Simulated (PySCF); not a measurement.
Job file and geometry (Å, from GFN2-xTB) of an NMR shielding run on SMILES [F][Ga]1[CH]=C(C2CC2)C[O]1, C₆H₈FGaO, GIAO PBE0/pcSseg-1 NMR shielding, non-relativistic, gas phase (PySCF 2.14.0, density-fitted response routines); density fitting, a coarse starting grid and PySCF grid level 2 are the driver's defaults:

```
$ OMP_NUM_THREADS=1 python probes_run.py task.json out

{"job": {"kind": "nmr", "xc": "PBE0", "basis": "pcSseg-1"}, "charge": 0, "multiplicity": 1}
F      4.354717    -0.152718    -1.844955
Ga     2.823003    -0.147593    -0.991479
C      0.839012     0.150286    -1.131996
C      0.394172    -0.076370     0.097483
C     -1.001957     0.005101     0.554410
C     -2.127865    -0.395910    -0.368921
C     -1.932135     1.040062    -0.032565
C      1.394581    -0.466071     1.190104
O      2.716656    -0.545733     0.779958
H      0.273140     0.428529    -2.001959
H     -1.130154    -0.224799     1.605243
H     -1.862651    -0.736267    -1.357476
H     -2.965687    -0.920387     0.063977
H     -1.529502     1.697638    -0.786933
H     -2.634894     1.517431     0.632609
H      1.305276     0.278220     1.993428
H      1.077291    -1.439389     1.589161
```

Task: What does the program print?

Result: 
```
coarse grid: 68752 points
cycle   1  E = -2332.1961989795  dE =  8.120e-01  |g| = 1.359e+00  |ddm| = 4.066e+00
cycle   2  E = -2331.6537994434  dE =  5.424e-01  |g| = 2.239e+00  |ddm| = 2.466e+00
cycle   3  E = -2332.4152257753  dE = -7.614e-01  |g| = 3.308e-01  |ddm| = 1.872e+00
cycle   4  E = -2332.4342512114  dE = -1.903e-02  |g| = 1.223e-01  |ddm| = 3.826e-01
cycle   5  E = -2332.4369085429  dE = -2.657e-03  |g| = 3.053e-02  |ddm| = 1.198e-01
cycle   6  E = -2332.4370744528  dE = -1.659e-04  |g| = 1.011e-02  |ddm| = 2.769e-02
cycle   7  E = -2332.4370934104  dE = -1.896e-05  |g| = 2.033e-03  |ddm| = 1.020e-02
cycle   8  E = -2332.4370943390  dE = -9.287e-07  |g| = 8.021e-04  |ddm| = 2.784e-03
final grid: 146328 points
cycle   9  E = -2332.4370179259  dE =  9.002e-08  |g| = 1.181e-03  |ddm| = 3.070e-03
cycle  10  E = -2332.4370174136  dE =  5.123e-07  |g| = 1.852e-03  |ddm| = 2.948e-03
cycle  11  E = -2332.4370182702  dE = -8.566e-07  |g| = 1.735e-04  |ddm| = 1.851e-03
cycle  12  E = -2332.4370182775  dE = -7.328e-09  |g| = 1.608e-05  |ddm| = 1.649e-04
cycle  13  E = -2332.4370182776  dE = -5.139e-11  |g| = 9.700e-06  |ddm| = 2.083e-05
converged SCF energy = -2332.4370182776

GIAO shielding tensors (ppm)
atom      isotropic    diamagn.    paramagn.     s11        s22        s33       span
  0 F      340.035     475.962    -135.927    230.040    359.994    430.070    200.030
  1 Ga    1497.457    2641.209   -1143.753   1246.492   1570.586   1675.292    428.800
  2 C       82.208     254.477    -172.269     -3.660     64.668    185.617    189.277
  3 C       -0.963     262.207    -263.170   -120.527    -25.532    143.170    263.697
  4 C      170.371     247.438     -77.067    133.236    156.443    221.435     88.199
  5 C      169.628     253.121     -83.493    136.133    171.384    201.366     65.233
  6 C      169.532     253.101     -83.570    135.862    171.425    201.309     65.447
  7 C      112.380     244.289    -131.909     90.371     99.941    146.829     56.458
  8 O      226.944     399.524    -172.579     30.638    308.224    341.970    311.332
  9 H       26.133      33.072      -6.939     23.350     24.976     30.072      6.722
 10 H       30.584      32.725      -2.142     23.050     29.875     38.826     15.776
 11 H       30.942      32.148      -1.205     25.118     29.612     38.098     12.980
 12 H       30.596      30.355       0.241     24.727     26.329     40.733     16.006
 13 H       30.950      32.146      -1.196     25.123     29.630     38.097     12.974
 14 H       30.592      30.354       0.238     24.736     26.319     40.720     15.985
 15 H       26.994      29.446      -2.453     21.273     27.612     32.095     10.822
 16 H       26.996      29.444      -2.449     21.272     27.605     32.111     10.840
```

Relativistic effects, spin–orbit coupling among them, are left out; they matter for Ga and for the light atoms bonded to it.

Size and cost of the density-fitted run: 217 basis functions, 2.2 min wall time on 1 thread of an Intel Xeon, shared host; peak memory 1.1 GiB.
